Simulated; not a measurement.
Isomers

Structures of C₃H₆Al (charge +1), singlet, relaxed at PBE0-D4/def2-TZVP (vibrations not checked; lower isomers may exist, and structures with a doubtful reference or unclear bonds are left out). Computed with an electronic-structure code (basis: def2-TZVPP); correlated methods freeze the cores. B3LYP uses VWN-RPA correlation.

(1) Rank them by CCSD(T) energy, lowest first, and give each one's height above the lowest. Links in brackets join atoms within 1.22 times the sum of their covalent radii (1.1 for two metals). (To be estimated.)
A.
C₃H₆Al ([CH2][C][CH2][AlH2]), total charge +1
```
10
angstrom
C -1.6369 -0.0247 0.0047
C -0.4167 -0.4216 0.0449
C 0.8690 -0.7810 0.0862
Al 1.5826 1.2766 0.0585
H -1.8976 1.0302 -0.0250
H -2.4418 -0.7577 -0.0004
H 1.3547 -1.1474 -0.8221
H 1.3067 -1.1074 1.0332
H 0.4842 2.3834 -0.0067
H 3.1340 1.1179 0.1144
```
B.
C₃H₆Al ([CH2]1[CH]2[CH2][AlH]12), total charge +1
```
10
angstrom
C -0.5525 1.0981 -0.2878
C -0.7331 -0.0257 0.4732
C 0.4289 -0.8309 0.8890
Al 0.7735 -0.4732 -0.9911
H -1.3675 1.6571 -0.7275
H -1.7307 -0.4580 0.5364
H 0.4158 1.6309 -0.2537
H 0.2246 -1.7991 1.3302
H 1.1804 -0.2735 1.4585
H 1.3606 -0.5258 -2.4272
```
C.
C₃H₆Al ([CH2][CH][Al][CH3]), total charge +1
```
10
angstrom
C -1.9061 1.2900 0.0861
C -0.9490 0.8326 0.9029
Al 0.4396 -0.2460 0.2129
C 1.8110 -1.3284 -0.5468
H -1.9434 1.0792 -0.9794
H -2.7150 1.9118 0.4614
H -0.9855 1.0901 1.9592
H 1.6527 -1.4377 -1.6238
H 2.7901 -0.8694 -0.3824
H 1.8055 -2.3221 -0.0901
```

(2) Do PBE-D4, r2SCAN-D4, PBE0-D4, B3LYP-D4, wB97M-V, HF, MP2 give the same order? (Judge from chemistry; the calculation decides.)

No T1 diagnostic of these runs exceeds 0.015.

For scale, one of the runs: CCSD(T)/def2-TZVPP, 219 basis functions, launched by `dft run in.yaml --threads 2 --pin off --events-out ev --progress --plain --max-ram 4352MiB`. The run took 110 s on 2 CPU threads of an Intel Xeon (shared host), with 3.2 GiB of host memory at its peak.

## Answers

(1) Computed: C (0.000 eV), B (0.361 eV), A (1.449 eV). Heights count from the lowest.

(2) By the calculation: All do.
